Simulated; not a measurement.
Start from `O[SiH]1CO[AsH]1` and change one atom or group to get `C1O[AsH][SiH2]1`.

PBE0-D4/def2-TZVP geometries, multiplicity 1. Each molecule was computed in one conformer, which needn't be the lowest.

Scalar relativity is left out up to krypton.

```
                                          property  `O[SiH]1CO[AsH]1`
size of the dipole moment (ωB97M-V/def2-TZVPP) / D               3.20
                 HOMO energy (PBE/def2-TZVPP) / eV              -5.80
             LUMO energy (ωB97M-V/def2-TZVPP) / eV               1.13
             HOMO energy (ωB97M-V/def2-TZVPP) / eV              -8.98
                LUMO energy (PBE0/def2-TZVPP) / eV              -0.81
                HOMO energy (PBE0/def2-TZVPP) / eV              -6.93
```

Problem. What does the change do to each property? (Estimate.)

Solution. The program gave:
```tsv
property	`C1O[AsH][SiH2]1`	shift
size of the dipole moment (ωB97M-V/def2-TZVPP) / D	1.90	-1.30
HOMO energy (PBE/def2-TZVPP) / eV	-5.95	-0.15
LUMO energy (ωB97M-V/def2-TZVPP) / eV	0.93	-0.20
HOMO energy (ωB97M-V/def2-TZVPP) / eV	-9.25	-0.27
LUMO energy (PBE0/def2-TZVPP) / eV	-0.99	-0.18
HOMO energy (PBE0/def2-TZVPP) / eV	-7.17	-0.24
```

With PBE0 the HOMO falls by 0.24 eV and the LUMO falls by 0.18 eV, so the gap widens by about 0.06 eV. PBE moves the HOMO by -0.15 eV and ωB97M-V by -0.27 eV. Dipoles are sizes alone; their direction can turn.

Positive LUMOs are unbound, so they and the gaps depend on the basis.

Wall-clock times of runs on species here (9 to 10 atoms): PBE0-D4/def2-TZVPP single point (2 runs), 2.8 to 3.2 s each; B97M-V/def2-TZVPP single point, 10 s; wB97M-V/def2-TZVPP single point (2 runs), 11 to 12 s each; PBE0-D4/def2-TZVP relaxation (2 runs), 31 to 35 s each; PBE0-D4/def2-TZVP vibrational analysis, 2.5 min. They ran on 4 threads of Arm Neoverse V1 or Arm Neoverse V2. The hosts were shared, so the times are rough. The program was a development build.
